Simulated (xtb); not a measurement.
HTe, charge +1, singlet, from a rough starting geometry (a state made from the parent by changing its charge). The ion's ground state is a triplet, which was not set here.

The xtb input:
```
$ xtb mol.xyz --gfn 2 --chrg 1 --opt vtight --json

# file mol.xyz
2

Te     0.05690769    -0.03180909    -0.80339153
H     -0.11884182     0.00833405     0.78521032
```

What HOMO-LUMO gap does GFN2-xTB run with xtb give?

0.00 eV. The two highest electrons are spread evenly over a degenerate pair of π orbitals on Te, so HOMO and LUMO are the two halves of one level. This is no excitation energy of the ion.

What is the computed total energy at the end of the optimisation (GFN2-xTB)?

-2.9749 Eh
